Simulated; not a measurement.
Consider the formal exchange of groups at a C–Si bond: `C[SiH](S)[SeH]` + `CO[SiH2][AlH2]` → `CO[SiH2][AlH][CH3]` + `S[SiH2][SeH]`.

Calculated with an electronic-structure code (gas phase, PBE0-D4/def2-TZVP geometries, no zero-point term in ΔE). CCSD(T)/CBS is the MP2 limit (def2-TZVPP, def2-QZVPP) plus CCSD(T) − MP2 in def2-TZVPP, frozen cores. Functionals use def2-TZVPP. B3LYP here is the variant with VWN-RPA as its local correlation; programs differ in this. For Se outer-core shells are correlated without core-valence functions, which leaves a few kJ/mol of doubt a bond. Scalar relativity is left out up to krypton. One conformer a species, not always the lowest.

`C[SiH](S)[SeH]`:

Z-matrix (Å, degrees):
```
C
Si 1 1.862
H 1 1.092 2 109.9
H 1 1.092 2 110.7 3 -120.1
H 1 1.094 2 110.5 3 119.7
S 2 2.140 1 110.8 3 178.9
Se 2 2.275 1 113.5 3 58.9
H 2 1.486 1 110.6 3 -56.7
H 6 1.346 2 94.5 1 42.2
H 7 1.470 2 92.8 1 60.1
```

`CO[SiH2][AlH2]`:

Cartesian coordinates in Å:
```
C -0.073 0.345 2.096
O 0.145 0.586 0.725
Si -0.165 -0.570 -0.418
Al 0.370 0.342 -2.637
H 0.193 1.246 2.651
H 0.547 -0.484 2.459
H -1.124 0.107 2.298
H 0.626 -1.806 -0.109
H -1.597 -1.005 -0.316
H 0.919 1.819 -2.832
H 0.159 -0.579 -3.917
```

`CO[SiH2][AlH][CH3]`:

```xyz
14

C    -1.051   -1.441   -1.200
O     0.353   -1.468   -1.207
Si    1.238   -0.065   -1.243
Al    0.872    1.354    0.752
C    -0.382    0.832    2.159
H    -1.445   -0.847   -0.364
H    -1.418   -2.463   -1.093
H    -1.452   -1.026   -2.134
H     0.925    0.688   -2.502
H     2.656   -0.511   -1.358
H     1.669    2.730    0.877
H    -0.080    1.201    3.143
H    -0.518   -0.251    2.221
H    -1.368    1.266    1.949
```

`S[SiH2][SeH]`:

```xyz
7

S    -1.889   -0.452   -0.793
Si    0.106    0.214   -0.473
Se    0.386    0.673    1.743
H    -1.785   -1.496    0.048
H     1.126   -0.789   -0.868
H     0.223    1.417   -1.331
H     1.834    0.433    1.674
```

```csv
level,ΔE (kJ/mol),difference from CCSD(T)/CBS
PBE-D4,5.8,-4.0
r2SCAN-D4,6.3,-3.5
PBE0-D4,8.3,-1.5
B3LYP-D4,8.4,-1.4
B2PLYP,8.0,-1.8
r2SCAN,6.1,-3.7
B3LYP,5.5,-4.3
HF/def2-TZVPP,13.0,3.2
SCS-MP2/def2-TZVPP,11.5,1.7
CCSD/def2-TZVPP,10.3,0.5
CCSD(T)/def2-TZVPP,9.9,0.1
HF/def2-QZVPP,12.9,3.1
MP2/def2-QZVPP,11.5,1.7
SCS-MP2/def2-QZVPP,11.3,1.5
MP2/CBS(def2),11.5,1.7
CCSD/CBS(def2),10.2,0.4
CCSD(T)/CBS,9.8,0
```

Largest T1 diagnostic among the species: 0.012.

CCSD(T)/CBS has its own doubt, a few kJ/mol and more with outer-core shells, so smaller differences from it don't rank the levels.

Wall-clock times of runs on species here (7 to 14 atoms): PBE-D4/def2-TZVPP single point (4 runs), 2.9 to 4 s each on 2 to 4 threads; PBE0-D4/def2-TZVPP single point (4 runs), 3.7 to 4.8 s each on 2 to 4 threads; B3LYP-D4/def2-TZVPP single point (4 runs), 6 to 8 s each on 2 to 4 threads; MP2/def2-QZVPP single point (4 runs), 20 to 40 s each on 2 to 4 threads; PBE0-D4/def2-TZVP vibrational analysis (2 runs), 1.9 to 3.5 min each on 2 threads; CCSD(T)/def2-TZVPP single point (4 runs), 69 s to 17 min each on 2 to 4 threads. The processor was Arm Neoverse V1. The hosts were shared, and the program was a development build.
